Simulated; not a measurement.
Program: an electronic-structure code.

Input file:

```yaml
crystal:
  periodic: [false, false, false]
  atoms:
    - { symbol: Si, position_ang: [0.123874, 0.003591, -0.001082] }
    - { symbol: F, position_ang: [0.231961, -0.098496, 1.596006] }
    - { symbol: H, position_ang: [1.502198, 0.099118, -0.517993] }
    - { symbol: C, position_ang: [-0.842652, 1.550952, -0.430154] }
    - { symbol: H, position_ang: [-1.863403, 1.496606, -0.061009] }
    - { symbol: H, position_ang: [-0.382262, 2.436502, -0.00105] }
    - { symbol: H, position_ang: [-0.888367, 1.693577, -1.507284] }
    - { symbol: C, position_ang: [-0.707981, -1.551452, -0.635395] }
    - { symbol: H, position_ang: [-1.703215, -1.666474, -0.213984] }
    - { symbol: H, position_ang: [-0.809355, -1.524582, -1.717775] }
    - { symbol: H, position_ang: [0.273874, 0.103591, -0.001082] }
basis:
  gaussian: { orbitals: "6-31G*" }
hamiltonian:
  xc: hf
neb:
  order_check: false
  images: 5
  f_tol: 0.03
  max_iterations: 8
  final_atoms:
    - { symbol: Si, position_ang: [0.17871471, 0.01624862, -1.18899165] }
    - { symbol: F, position_ang: [1.26947963, 0.07559342, 1.15356402] }
    - { symbol: H, position_ang: [2.1595102, 0.10108082, 0.94004562] }
    - { symbol: C, position_ang: [-0.99824732, 1.4418228, -0.67770204] }
    - { symbol: H, position_ang: [-1.87650031, 1.42041465, -1.32771896] }
    - { symbol: H, position_ang: [-1.36047722, 1.3401648, 0.34337215] }
    - { symbol: H, position_ang: [-0.5419099, 2.42113616, -0.78631208] }
    - { symbol: C, position_ang: [-0.89650055, -1.4757831, -0.64593928] }
    - { symbol: H, position_ang: [-1.34120315, -1.35126945, 0.33834518] }
    - { symbol: H, position_ang: [-1.72055405, -1.5770485, -1.35633738] }
    - { symbol: H, position_ang: [-0.34781304, -2.41246324, -0.66272556] }
  initial_path: idpp
```

Launched with:

```bash
$ dft run input.yaml --threads 1 --pin off --max-ram 2048MiB --backend cpu --events-out ev --progress --plain --runs-dir out
```

Task: Is this a sound run?

Result: The last atom was typed 0.18 Å from the first. The program accepted the input, but its numbers aren't properties of this system. The run ended unconverged.

```
WARN: NEB end point (image 0): max|allowed force component| = 3.699e3 eV/Å (the criterion of neb.relax_end_points is 1.000e-2). That is over neb.f_tol: it is no minimum, so the barrier can be far off. Relax it first
NEB end point (image 6): max|allowed force component| = 2.363e-2 eV/Å (the criterion of neb.relax_end_points is 1.000e-2)
NEB iter   1: max|band force component| = 1.574e2 eV/Å  barrier→ = 0.0000 eV  barrier← = 454.8288 eV  Δτ_max = 0.2000 Å  (332 SCF iters)
NEB iter   2: max|band force component| = 3.838e1 eV/Å  barrier→ = 0.0000 eV  barrier← = 454.8288 eV  Δτ_max = 0.2000 Å  (180 SCF iters)
NEB iter   3: max|band force component| = 2.442e1 eV/Å  barrier→ = 0.0000 eV  barrier← = 454.8288 eV  Δτ_max = 0.2000 Å  (163 SCF iters)
NEB iter   4: max|band force component| = 1.338e1 eV/Å  barrier→ = 0.0000 eV  barrier← = 454.8288 eV  Δτ_max = 0.2000 Å  (157 SCF iters)
NEB iter   5: max|band force component| = 6.787e0 eV/Å  barrier→ = 0.0000 eV  barrier← = 454.8288 eV  Δτ_max = 0.1992 Å  (153 SCF iters)
NEB iter   6: max|band force component| = 3.989e0 eV/Å  barrier→ = 0.0000 eV  barrier← = 454.8288 eV  Δτ_max = 0.1986 Å  (150 SCF iters)
NEB iter   7: max|band force component| = 2.707e0 eV/Å  barrier→ = 0.0000 eV  barrier← = 454.8288 eV  Δτ_max = 0.1995 Å  (151 SCF iters)
NEB iter   8: max|band force component| = 1.511e0 eV/Å  barrier→ = 0.0000 eV  barrier← = 454.8288 eV  Δτ_max = 0.2000 Å  (153 SCF iters)
Error: NEB band did not converge after 8 iterations: max|band force component| = 1.51e0 eV/Å (threshold 3.0e-2); raise `neb.max_iterations` in a new run, which can start from the last band evaluated (`neb.initial_path`, with `crystal.atoms` and `neb.final_atoms` set to its first and last images), …
```

Timing: the run behind this (11 atoms in its input) lasted 48 s of wall time on one thread of Arm Neoverse V2, with a peak memory of 0.14 GiB. The host was shared with other jobs. The program was a development build.
